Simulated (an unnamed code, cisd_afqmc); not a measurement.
System: AlH3Se, charge 0, singlet. AlH3Se (SMILES [SeH][AlH2]).
B3LYP-D3(BJ)/def2-TZVP minimum from the unnamed code:
```
Al
H 1 1.5733
H 1 1.5738 2 124.44
Se 1 2.3243 2 116.08 3 -180.00
H 4 1.4720 1 92.94 2 -180.00
```

Total energies in def2-SVP, 12 correlated electrons, 19 frozen orbitals. Open shells are spin-unrestricted; no spin-orbit coupling. Cores are frozen in correlated methods (noble-gas shells, and filled d and f shells in the p block). No relativity. AFQMC/CISD: phaseless, guided by CISD from CCSD amplitudes; bars are statistical, one sigma. Outlying blocks are dropped, and bars are widened where a walk drifts. Over all cases where full CI ran beside it in this data, AFQMC minus full CI had a median of +0.1 mEh and passed +0.4 mEh in a tenth of the cases.

The bar of a AFQMC/CISD walk is widened from 0.23 to 0.29 mEh, since its error had not levelled off in the blocking analysis, or few joins of blocks were possible.

| method | program | energy (Eh) | minus CCSDTQ (mEh) |
|---|---|---|---|
| HF | unnamed code | -2643.16549 | 226.98 |
| MP2 | unnamed code | -2643.35328 | 39.19 |
| CCSD | unnamed code | -2643.38583 | 6.64 |
| CCSD(T) | unnamed code | -2643.39137 | 1.10 |
| CCSDT(Q) | unnamed code | -2643.39246 | 0.01 |
| CCSDTQ | unnamed code | -2643.39247 | 0.00 |
| AFQMC/CISD | cisd_afqmc | -2643.3922 ± 0.0003 | 0.2 ± 0.3 |

Rough core times of the unnamed code's runs on a shared machine: CCSD(T) under 20 s, CCSDT(Q) 30 s, CCSDTQ 30 min.
